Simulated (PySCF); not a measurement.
Work out the structure from these simulated measurements.

Formula: C7H6NP.

* Rotational structure: rotational constants A, B, C: 2.669, 1.030, 0.747 GHz [GFN2-xTB]
* UV, strongest line: among the 8 lowest singlet transitions: S8 at 6.29 eV (197 nm, f = 0.403) [TDDFT B3LYP/def2-SVPD]
* 13C NMR: chemical shifts (computed TMS as zero) by class: 181.8 (1 C), 166.1 (1 C), 143.4 (1 C), 140.0 (1 C), 125.7 (1 C), 117.3 (1 C), 27.5 (1 C) ppm [GIAO PBE0/pcSseg-1]
* NMR, other nuclei: isotropic shieldings of nuclei other than C and H, by class: -52 (1 N), 62 (1 P) ppm [GIAO PBE0/pcSseg-1]
* Triplet: lowest triplet excitation (Tamm–Dancoff): 2.92 eV [TDA B3LYP/def2-SVPD]
* Polarisability: 113.2 au [B3LYP/def2-SVPD]

The electronic properties come from PySCF, for the isolated species, density fitting. Levels stand in brackets. Geometry: GFN2-xTB; no solvent, vibrations or thermal averaging. Each NMR value is the plain mean over a class of atoms that symmetry, rotation or inversion makes alike.

Task: What is the compound? Reason from the data.

Result: Numbering: `[CH3:1][c:2]1[cH:3][c:4]([C:5]#[N:6])[cH:7][cH:8][p:9]1`. 7 carbons fall into 7 classes; from least to most shielded: substituted aromatic carbon [C2] (181.8 ppm), aromatic CH carbon [C8] (166.1 ppm), aromatic CH carbon [C3] (143.4 ppm), aromatic CH carbon [C7] (140.0 ppm), nitrile carbon [C5] (125.7 ppm), substituted aromatic carbon [C4] (117.3 ppm), benzylic-type carbon [C1] (27.5 ppm). The other shieldings belong to: -52 ppm, nitrile nitrogen [N6]; 62 ppm, phosphorus bonded to 2 C [P9]. The optimised geometry has point group Cs and is an asymmetric top. Structure: `Cc1cc(C#N)ccp1`. Computed isomers that give other values at the same levels: `Cc1cpcc(C#N)c1` (13C chemical shifts (computed TMS as zero) by class: 167.8 (1 C), 166.9 (1 C), 149.5 (1 C), 140.3 (1 C), 124.9 (1 C), 122.9 (1 C), 27.8 (1 C) ppm); `C=C=Pc1cccnc1` (13C chemical shifts (computed TMS as zero) by class: 267.4 (1 C), 157.8 (1 C), 155.5 (1 C), 146.7 (1 C), 134.6 (1 C), 128.4 (1 C), 106.3 (1 C) ppm); `Cc1cccc(C#N)p1` (13C chemical shifts (computed TMS as zero) by class: 182.2 (1 C), 148.5 (1 C), 144.0 (1 C), 141.0 (1 C), 135.3 (1 C), 125.5 (1 C), 27.4 (1 C) ppm). The assignments are read from this structure; whether some other isomer fits the data as well wasn't checked.

Wall time of the runs with 15 atoms in the input: PBE0/pcSseg-1 NMR shielding (4 runs), 28 to 98 s each; TDDFT B3LYP/def2-SVPD, 47 s. They ran on one thread of Arm Neoverse V1 or Arm Neoverse V2 (where recorded). This isn't a like-for-like benchmark. Some hosts were shared with other jobs, which can slow a run.
